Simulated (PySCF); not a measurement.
PySCF input file for SiHBr, SMILES [SiH]Br (connectivity only; charge and spin as stated), neutral, multiplicity 1, M06-2X/def2-TZVPD. Coordinates come from a B3LYP-D3(BJ)/def2-TZVP optimisation.

```python
import numpy as np
from pyscf import gto, scf, dft, lo
from pyscf.data import radii
from pyscf.prop.polarizability import rks as pol

mol = gto.M(
    atom='''
    Si    0.10852084    1.58111118    0.00000000
    H    -1.40420933    1.76666059    0.00000000
    Br   -0.00328807   -0.68292049    0.00000000
    ''',
    basis='def2-TZVPD',
    charge=0,
    spin=0,
    symmetry=True,
    max_memory=1600,
    verbose=4,
)
mf = dft.RKS(mol, xc='m06-2x').density_fit(auxbasis='def2-universal-jkfit')
mf.grids.level = 4
mf.conv_tol = 1e-10
mf.max_cycle = 100
mf.kernel()
mf.analyze()

# [left out here: the lines that compute and print the populations, bond orders and multipoles]
```

Program output:

```
PySCF version 2.14.0

[INPUT] verbose = 4
[INPUT] num. atoms = 3
[INPUT] num. electrons = 50
[INPUT] charge = 0
[INPUT] spin (= nelec alpha-beta = 2S) = 0
[INPUT] symmetry True subgroup None
[INPUT] Mole.unit = angstrom
[INPUT] Symbol           X                Y                Z      unit          X                Y                Z       unit  Magmom
[INPUT]  1 Si     0.108520840000   1.581111180000   0.000000000000 AA    0.205074666408   2.987867102688   0.000000000000 Bohr   0.0
[INPUT]  2 H     -1.404209330000   1.766660590000   0.000000000000 AA   -2.653571055259   3.338504670163   0.000000000000 Bohr   0.0
[INPUT]  3 Br    -0.003288070000  -0.682920490000   0.000000000000 AA   -0.006213551778  -1.290532690954   0.000000000000 Bohr   0.0

nuclear repulsion = 125.813807352824
point group symmetry = Cs
symmetry origin: [-7.55890459e-10 -1.51178085e-09  0.00000000e+00]
symmetry axis x: [ 1.00000000e+00 -1.28361595e-09  0.00000000e+00]
symmetry axis y: [1.28361595e-09 1.00000000e+00 0.00000000e+00]
symmetry axis z: [0. 0. 1.]
num. orbitals of irrep A' = 74
num. orbitals of irrep A" = 35
number of shells = 39
number of NR pGTOs = 192
number of NR cGTOs = 109
basis = def2-TZVPD
ecp = {}


[settings echo left out]
init E= -2863.12851761988
HOMO (A') = -0.233996882150988  LUMO (A") = -0.109217051139675  gap/eV = 3.39543
cycle= 1 E= -2864.24102346077  delta_E= -1.11  |g|= 0.257  |ddm|= 1.43
HOMO (A') = -0.304684289752652  LUMO (A") = -0.1160214936721  gap/eV = 5.13378
cycle= 2 E= -2864.24760101049  delta_E= -0.00658  |g|= 0.205  |ddm|= 0.579
HOMO (A') = -0.29435809266462  LUMO (A") = -0.0833496331031167  gap/eV = 5.74183
cycle= 3 E= -2864.26131106505  delta_E= -0.0137  |g|= 0.0547  |ddm|= 0.268
HOMO (A') = -0.295155190842809  LUMO (A") = -0.0837486871926139  gap/eV = 5.75266
cycle= 4 E= -2864.26175059756  delta_E= -0.00044  |g|= 0.00766  |ddm|= 0.0379
HOMO (A') = -0.295457406097881  LUMO (A") = -0.082898588824623  gap/eV = 5.78402
cycle= 5 E= -2864.26176967266  delta_E= -1.91e-05  |g|= 0.0016  |ddm|= 0.014
HOMO (A') = -0.295465852608142  LUMO (A") = -0.082971429333174  gap/eV = 5.78227
cycle= 6 E= -2864.26177092942  delta_E= -1.26e-06  |g|= 0.000612  |ddm|= 0.00437
HOMO (A') = -0.295500931066695  LUMO (A") = -0.0830189520680538  gap/eV = 5.78193
cycle= 7 E= -2864.26177109084  delta_E= -1.61e-07  |g|= 9.81e-05  |ddm|= 0.001
HOMO (A') = -0.295494292044662  LUMO (A") = -0.0830103370493607  gap/eV = 5.78198
cycle= 8 E= -2864.261771102  delta_E= -1.12e-08  |g|= 2.78e-05  |ddm|= 0.000368
HOMO (A') = -0.295497905976042  LUMO (A") = -0.0830132014555218  gap/eV = 5.78200
cycle= 9 E= -2864.26177110272  delta_E= -7.19e-10  |g|= 8.64e-06  |ddm|= 7.99e-05
HOMO (A') = -0.295497352686105  LUMO (A") = -0.0830132502298433  gap/eV = 5.78199
cycle= 10 E= -2864.26177110276  delta_E= -4.18e-11  |g|= 1.94e-06  |ddm|= 1.74e-05
HOMO (A') = -0.295497159380515  LUMO (A") = -0.0830129715120211  gap/eV = 5.78199
Extra cycle  E= -2864.26177110277  delta_E= -1.09e-11  |g|= 1.17e-06  |ddm|= 4.07e-06
converged SCF energy = -2864.26177110277
**** SCF Summaries ****
Total Energy =                       -2864.261771102768307
Nuclear Repulsion Energy =             125.813807352824128
One-electron Energy =                -4235.321336811101901
Two-electron Energy =                 1245.245758355509679
Two-electron Coulomb Energy =         1357.875686807746661
DFT Exchange-Correlation Energy =     -112.629928452237039
HOMO-LUMO gap [eV] =                     5.781989259235790
Wave-function symmetry = A'
occupancy for each irrep:     A'   A"
                              19    6
**** MO energy ****
MO #1 (A' #1), energy= -485.372285169127 occ= 2
MO #2 (A' #2), energy= -67.0689641617708 occ= 2
MO #3 (A' #3), energy= -63.357404158168 occ= 2
MO #4 (A' #4), energy= -57.1758931419137 occ= 2
MO #5 (A" #1), energy= -57.1753103759695 occ= 2
MO #6 (A' #5), energy= -57.174563261535 occ= 2
MO #7 (A' #6), energy= -9.02324537885238 occ= 2
MO #8 (A' #7), energy= -6.84396148505917 occ= 2
MO #9 (A" #2), energy= -6.8415284740499 occ= 2
MO #10 (A' #8), energy= -6.83886841984986 occ= 2
MO #11 (A' #9), energy= -5.6033849201849 occ= 2
MO #12 (A" #3), energy= -3.91285230553057 occ= 2
MO #13 (A' #10), energy= -3.91029398669873 occ= 2
MO #14 (A' #11), energy= -3.9074163348205 occ= 2
MO #15 (A' #12), energy= -2.87815001331713 occ= 2
MO #16 (A" #4), energy= -2.87752488763498 occ= 2
MO #17 (A' #13), energy= -2.87508437813178 occ= 2
MO #18 (A" #5), energy= -2.8727898254077 occ= 2
MO #19 (A' #14), energy= -2.87242088492652 occ= 2
MO #20 (A' #15), energy= -0.860621566144522 occ= 2
MO #21 (A' #16), energy= -0.570645088227463 occ= 2
MO #22 (A' #17), energy= -0.416965984840495 occ= 2
MO #23 (A" #6), energy= -0.374212551913392 occ= 2
MO #24 (A' #18), energy= -0.370213955554837 occ= 2
MO #25 (A' #19), energy= -0.295497159380515 occ= 2
MO #26 (A" #7), energy= -0.0830129715120211 occ= 0
MO #27 (A' #20), energy= 0.00183023037143748 occ= 0
MO #28 (A' #21), energy= 0.0209430973650377 occ= 0
MO #29 (A" #8), energy= 0.0383539467885372 occ= 0
MO #30 (A' #22), energy= 0.0388220258756277 occ= 0
MO #31 (A' #23), energy= 0.0401225524253977 occ= 0
MO #32 (A' #24), energy= 0.0672053442599427 occ= 0
MO #33 (A" #9), energy= 0.0873837328569964 occ= 0
MO #34 (A' #25), energy= 0.103680622889152 occ= 0
MO #35 (A' #26), energy= 0.110733993640094 occ= 0
MO #36 (A" #10), energy= 0.117498878652592 occ= 0
MO #37 (A' #27), energy= 0.150226230335713 occ= 0
MO #38 (A' #28), energy= 0.164283362409989 occ= 0
MO #39 (A' #29), energy= 0.179324544277735 occ= 0
MO #40 (A" #11), energy= 0.186613397656275 occ= 0
MO #41 (A' #30), energy= 0.186638041299112 occ= 0
MO #42 (A" #12), energy= 0.192367098545873 occ= 0
MO #43 (A' #31), energy= 0.205644237739163 occ= 0
MO #44 (A' #32), energy= 0.219650570648314 occ= 0
MO #45 (A" #13), energy= 0.254178686404267 occ= 0
MO #46 (A" #14), energy= 0.271174089173207 occ= 0
MO #47 (A' #33), energy= 0.30157846812692 occ= 0
MO #48 (A' #34), energy= 0.323500023553608 occ= 0
MO #49 (A' #35), energy= 0.347380628068928 occ= 0
MO #50 (A" #15), energy= 0.349988858146855 occ= 0
MO #51 (A" #16), energy= 0.357342218628302 occ= 0
MO #52 (A' #36), energy= 0.370780939459989 occ= 0
MO #53 (A' #37), energy= 0.387739055335809 occ= 0
MO #54 (A" #17), energy= 0.447737317831971 occ= 0
MO #55 (A' #38), energy= 0.455506554239511 occ= 0
MO #56 (A' #39), energy= 0.46235182513729 occ= 0
MO #57 (A' #40), energy= 0.489000215470989 occ= 0
MO #58 (A" #18), energy= 0.502520517771682 occ= 0
MO #59 (A' #41), energy= 0.506219198935518 occ= 0
MO #60 (A" #19), energy= 0.549461204780396 occ= 0
MO #61 (A' #42), energy= 0.54961653426013 occ= 0
MO #62 (A' #43), energy= 0.56818952910205 occ= 0
MO #63 (A' #44), energy= 0.625762993927122 occ= 0
MO #64 (A' #45), energy= 0.655976191856528 occ= 0
MO #65 (A" #20), energy= 0.998828523850605 occ= 0
MO #66 (A' #46), energy= 1.01394217917296 occ= 0
MO #67 (A" #21), energy= 1.02157266566969 occ= 0
MO #68 (A' #47), energy= 1.03070437031426 occ= 0
MO #69 (A" #22), energy= 1.03083690474221 occ= 0
MO #70 (A' #48), energy= 1.06042580656085 occ= 0
MO #71 (A' #49), energy= 1.07952486837353 occ= 0
MO #72 (A" #23), energy= 1.0898442914962 occ= 0
MO #73 (A' #50), energy= 1.10804045028757 occ= 0
MO #74 (A" #24), energy= 1.15056918489103 occ= 0
MO #75 (A' #51), energy= 1.15642997315669 occ= 0
MO #76 (A' #52), energy= 1.21049190757295 occ= 0
MO #77 (A' #53), energy= 1.22857811023531 occ= 0
MO #78 (A" #25), energy= 1.27512681207107 occ= 0
MO #79 (A' #54), energy= 1.45966701722534 occ= 0
MO #80 (A' #55), energy= 1.48091306003402 occ= 0
MO #81 (A" #26), energy= 1.54859022691692 occ= 0
MO #82 (A' #56), energy= 1.54962101170977 occ= 0
MO #83 (A" #27), energy= 1.55507372299421 occ= 0
MO #84 (A" #28), energy= 1.56979935005086 occ= 0
MO #85 (A' #57), energy= 1.57089579429782 occ= 0
MO #86 (A' #58), energy= 1.578236977108 occ= 0
MO #87 (A" #29), energy= 1.62520299051681 occ= 0
MO #88 (A' #59), energy= 1.62833289899303 occ= 0
MO #89 (A" #30), energy= 1.74189000016126 occ= 0
MO #90 (A' #60), energy= 1.7499338507199 occ= 0
MO #91 (A' #61), energy= 1.80828217907042 occ= 0
MO #92 (A' #62), energy= 1.82622836548027 occ= 0
MO #93 (A' #63), energy= 1.87004869915775 occ= 0
MO #94 (A" #31), energy= 1.90322747358232 occ= 0
MO #95 (A" #32), energy= 1.93412213185477 occ= 0
MO #96 (A' #64), energy= 2.08947303221785 occ= 0
MO #97 (A' #65), energy= 2.22211332751117 occ= 0
MO #98 (A' #66), energy= 2.40292464744138 occ= 0
MO #99 (A' #67), energy= 2.84352016231315 occ= 0
MO #100 (A" #33), energy= 4.19434053511318 occ= 0
MO #101 (A' #68), energy= 4.19647863496811 occ= 0
MO #102 (A" #34), energy= 4.21148502973971 occ= 0
MO #103 (A' #69), energy= 4.22841351914257 occ= 0
MO #104 (A' #70), energy= 4.2792387931185 occ= 0
MO #105 (A" #35), energy= 6.10496510443331 occ= 0
MO #106 (A' #71), energy= 6.26508903365103 occ= 0
MO #107 (A' #72), energy= 6.33081784007252 occ= 0
MO #108 (A' #73), energy= 7.67550217156782 occ= 0
MO #109 (A' #74), energy= 9.99471984873567 occ= 0
 ** Mulliken pop on meta-lowdin orthogonal AOs  **
 ** Mulliken pop  **
pop of  0 Si 1s           1.99999
pop of  0 Si 2s           1.99971
pop of  0 Si 3s           1.72159
pop of  0 Si 4s           0.00755
pop of  0 Si 5s           0.00015
pop of  0 Si 6s           0.00011
pop of  0 Si 2px          1.99995
pop of  0 Si 2py          1.99993
pop of  0 Si 2pz          1.99988
pop of  0 Si 3px          1.08212
pop of  0 Si 3py          0.62442
pop of  0 Si 3pz          0.16353
pop of  0 Si 4px          0.00573
pop of  0 Si 4py          0.00692
pop of  0 Si 4pz          0.00028
pop of  0 Si 5px          0.00037
pop of  0 Si 5py          0.00013
pop of  0 Si 5pz          0.00007
pop of  0 Si 6px          0.00004
pop of  0 Si 6py          0.00001
pop of  0 Si 6pz          0.00000
pop of  0 Si 3dxy         0.00744
pop of  0 Si 3dyz         0.00894
pop of  0 Si 3dz^2        0.01157
pop of  0 Si 3dxz         0.00009
pop of  0 Si 3dx2-y2      0.01400
pop of  0 Si 4dxy         0.00017
pop of  0 Si 4dyz         0.00001
pop of  0 Si 4dz^2        0.00005
pop of  0 Si 4dxz         0.00001
pop of  0 Si 4dx2-y2      0.00118
pop of  0 Si 5dxy         0.00032
pop of  0 Si 5dyz         0.00007
pop of  0 Si 5dz^2        0.00007
pop of  0 Si 5dxz         0.00000
pop of  0 Si 5dx2-y2      0.00053
pop of  0 Si 4f-3         0.00058
pop of  0 Si 4f-2         0.00000
pop of  0 Si 4f-1         0.00018
pop of  0 Si 4f+0         0.00023
pop of  0 Si 4f+1         0.00025
pop of  0 Si 4f+2         0.00045
pop of  0 Si 4f+3         0.00047
pop of  1 H 1s            1.08930
pop of  1 H 2s            0.00334
pop of  1 H 3s            0.00118
pop of  1 H 2px           0.00334
pop of  1 H 2py           0.00060
pop of  1 H 2pz           0.00000
pop of  1 H 3px           0.00131
pop of  1 H 3py           0.00057
pop of  1 H 3pz           0.00002
pop of  2 Br 1s           1.99997
pop of  2 Br 2s           1.99918
pop of  2 Br 3s           1.99871
pop of  2 Br 4s           1.90773
pop of  2 Br 5s           0.00332
pop of  2 Br 6s           0.00275
pop of  2 Br 7s           0.00100
pop of  2 Br 2px          1.99998
pop of  2 Br 2py          1.99998
pop of  2 Br 2pz          1.99998
pop of  2 Br 3px          1.99985
pop of  2 Br 3py          1.99979
pop of  2 Br 3pz          1.99983
pop of  2 Br 4px          1.96770
pop of  2 Br 4py          1.51394
pop of  2 Br 4pz          1.82072
pop of  2 Br 5px          0.00252
pop of  2 Br 5py          0.00234
pop of  2 Br 5pz          0.00029
pop of  2 Br 6px          0.00055
pop of  2 Br 6py          0.00086
pop of  2 Br 6pz          0.00047
pop of  2 Br 7px          0.00018
pop of  2 Br 7py          0.00041
pop of  2 Br 7pz          0.00011
pop of  2 Br 3dxy         1.99997
pop of  2 Br 3dyz         1.99997
pop of  2 Br 3dz^2        1.99997
pop of  2 Br 3dxz         1.99997
pop of  2 Br 3dx2-y2      1.99997
pop of  2 Br 4dxy         0.00297
pop of  2 Br 4dyz         0.00410
pop of  2 Br 4dz^2        0.00187
pop of  2 Br 4dxz         0.00001
pop of  2 Br 4dx2-y2      0.00642
pop of  2 Br 5dxy         0.00020
pop of  2 Br 5dyz         0.00034
pop of  2 Br 5dz^2        0.00019
pop of  2 Br 5dxz         0.00001
pop of  2 Br 5dx2-y2      0.00025
pop of  2 Br 6dxy         0.00029
pop of  2 Br 6dyz         0.00004
pop of  2 Br 6dz^2        0.00010
pop of  2 Br 6dxz         0.00001
pop of  2 Br 6dx2-y2      0.00009
pop of  2 Br 7dxy         0.00025
pop of  2 Br 7dyz         0.00014
pop of  2 Br 7dz^2        0.00001
pop of  2 Br 7dxz         0.00000
pop of  2 Br 7dx2-y2      0.00004
pop of  2 Br 4f-3         0.00076
pop of  2 Br 4f-2         0.00000
pop of  2 Br 4f-1         0.00033
pop of  2 Br 4f+0         0.00010
pop of  2 Br 4f+1         0.00001
pop of  2 Br 4f+2         0.00030
pop of  2 Br 4f+3         0.00041
 [note: PySCF takes these on meta-Lowdin orbitals]
 ** Mulliken atomic charges  **
charge of    0Si =      0.34092
charge of    1H =     -0.09966
charge of    2Br =     -0.24126
Dipole moment(X, Y, Z, Debye): -0.18984,  1.35789,  0.00000
Mulliken charges [ 0.2282 -0.0183 -0.2099] spin [0. 0. 0.]
lowdin charges [ 0.2174 -0.2371  0.0197] spin [0. 0. 0.]
meta_lowdin charges [ 0.3409 -0.0997 -0.2413] spin [0. 0. 0.]
IAO charges [ 0.3696 -0.1307 -0.2389] spin [0. 0. 0.]
bond order Si1-H2: Mayer 0.940, Wiberg (Lowdin) 1.218
bond order Si1-Br3: Mayer 1.104, Wiberg (Lowdin) 2.426
bond order H2-Br3: Mayer 0.006, Wiberg (Lowdin) 0.288
dipole / D [-0.1898  1.3579  0.    ] traceless quadrupole (Buckingham) / D A [[-3.8211 -1.2976  0.    ]
 [-1.2976  1.5933  0.    ]
 [ 0.      0.      2.2278]]
ESP charges [ 0.1365 -0.0083 -0.1282]
Isotropic polarizability 54.7119288498
Polarizability anisotropy 25.1777457541
```

The run converged.
